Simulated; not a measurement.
A set of 12 reactions (redistribution), with CCSD(T)/CBS values in kJ/mol:

| reaction | ΔE |
| --- | --- |
| `CN[SiH](F)S` + `[F][GeH]([Cl])[I]` → `F[SiH](S)I` + `C[NH][GeH]([F])[Cl]` | 37.7 |
| `C[SiH2][GaH][Br]` + `NB(F)Cl` → `[F][GaH][Br]` + `C[SiH2]B(N)Cl` | 77.3 |
| `F[SiH](F)[SiH](F)F` + `CO[SiH2]SC` → `CO[SiH2]S[SiH](F)F` + `C[SiH](F)F` | -171.5 |
| `N[SiH](Cl)[InH2]` + `NCO[SiH2]N` → `NC[O][InH2]` + `N[SiH2][SiH](N)Cl` | 90.5 |
| `NC#C[CH2][InH2]` + `N=C([SiH3])[SeH]` → `N=[C]([SeH])[InH2]` + `NC#CC[SiH3]` | 4.4 |
| `F/C(=N\[SiH3])[SiH2]Cl` + `O[CH2][GaH2]` → `Cl[SiH2][CH2][GaH2]` + `O/C(F)=N/[SiH3]` | -149.3 |
| `[SiH3][SiH2]N[SiH2][SiH3]` + `BO[SiH2]S` → `[SiH3][SiH2]O[SiH2]S` + `BN[SiH2][SiH3]` | -52.1 |
| `C[SiH2][GaH][Br]` + `CO[SiH2]S` → `C[SiH2][SiH2]S` + `C[O][GaH][Br]` | 50.4 |
| `C[SiH2][GaH][Br]` + `[OH][Al]([SH])[Cl]` → `O[SiH2][GaH][Br]` + `[CH3][Al]([SH])[Cl]` | 51.0 |
| `O[SiH2][AlH][SnH3]` + `[SiH3][CH2][SnH3]` → `O[SiH2][CH2][SnH3]` + `[SiH3][AlH][SnH3]` | -23.6 |
| `N[SiH2][SiH2]S` + `CSB(C)C` → `CS[SiH2][SiH2]S` + `CB(C)N` | -58.9 |
| `C[O][In]([OH])[F]` + `OCBCl` → `C[O][In]([OH])[OH]` + `FCBCl` | 31.0 |

Calculated with an electronic-structure code (gas phase, PBE0-D4/def2-TZVP geometries, no zero-point term in ΔE). CCSD(T)/CBS adds triple-zeta CCSD(T) − MP2 to the extrapolated MP2 energy (def2 sets, frozen cores). This one scheme is used for every species. Double bonds are as drawn, so ΔE can hold a change between cis and trans. Functionals use def2-TZVPP. B3LYP here is the variant with VWN-RPA as its local correlation; programs differ in this. def2 core potentials past Kr. For Br, Ga, Ge, I, In, Se, Sn outer-core shells are correlated without core-valence functions, which leaves a few kJ/mol of doubt a bond. Scalar relativity is left out up to krypton. Each species was taken in one conformer, which may not be the lowest. Close contacts that the SMILES don't draw, and that count in the energies: Ga···Cl 2.78 Å in `Cl[SiH2][CH2][GaH2]`.

Question: Give the mean, mean absolute and largest difference (level minus CCSD(T)/CBS, kJ/mol) for: r2SCAN-D4, PBE0-D4, B3LYP-D4, ωB97M-V, B2PLYP, PBE, PBE0, B3LYP, HF/def2-TZVPP, MP2/def2-TZVPP, CCSD/def2-TZVPP, CCSD(T)/def2-TZVPP, MP2/CBS(def2), CCSD/CBS(def2). (Estimate.)

Answer: the program gave:
| level | mean | mean absolute | largest |
| --- | --- | --- | --- |
| r2SCAN-D4 | -0.9 | 3.1 | -14.3 |
| PBE0-D4 | 0.0 | 4.0 | -12.3 |
| B3LYP-D4 | 1.7 | 3.8 | 9.1 |
| ωB97M-V | 0.2 | 4.1 | 10.6 |
| B2PLYP | 0.9 | 3.1 | -8.5 |
| PBE | 0.5 | 4.7 | 20.8 |
| PBE0 | 0.6 | 4.1 | 10.5 |
| B3LYP | 2.9 | 6.1 | 14.5 |
| HF/def2-TZVPP | 3.0 | 8.7 | 25.9 |
| MP2/def2-TZVPP | -1.7 | 3.5 | -11.7 |
| CCSD/def2-TZVPP | 0.2 | 2.5 | -9.4 |
| CCSD(T)/def2-TZVPP | -0.6 | 1.9 | -4.9 |
| MP2/CBS(def2) | -1.1 | 2.9 | -9.4 |
| CCSD/CBS(def2) | 0.8 | 1.8 | 5.0 |

The largest T1 diagnostic in the set is 0.017, for `C[O][In]([OH])[F]` (customary mark 0.02).

CCSD(T)/CBS is a level of theory with its own doubt, and the functionals carry their triple-zeta basis error, so these figures describe this set and don't rank the functionals.

Wall times of runs on species here (4 to 16 atoms): PBE0-D4/def2-TZVPP single point (46 runs), 1.4 to 12 s each on 2 to 4 threads, plus one NVIDIA H100 GPU for 3 of the runs; B3LYP-D4/def2-TZVPP single point (46 runs), 2 to 16 s each on 2 to 4 threads, plus one NVIDIA H100 GPU for 3 of the runs; B97M-V/def2-TZVPP single point (37 runs), 2.9 to 14 s each on 2 to 4 threads, plus one NVIDIA H100 GPU for 2 of the runs; wB97M-V/def2-TZVPP single point (46 runs), 5.5 to 33 s each on 2 to 4 threads, plus one NVIDIA H100 GPU for 3 of the runs; CCSD(T)/def2-TZVPP single point (46 runs), 2 s to 16 min each on 2 to 4 threads, plus one NVIDIA H100 GPU for 7 of the runs; PBE0-D4/def2-TZVP vibrational analysis (37 runs), 42 s to 5.2 min each on 2 to 4 threads, plus one NVIDIA H100 GPU for 4 of the runs. They ran on various AMD EPYC, Arm Neoverse and Intel Xeon processors (where recorded). Some hosts and some GPUs were shared, and the program was a development build.
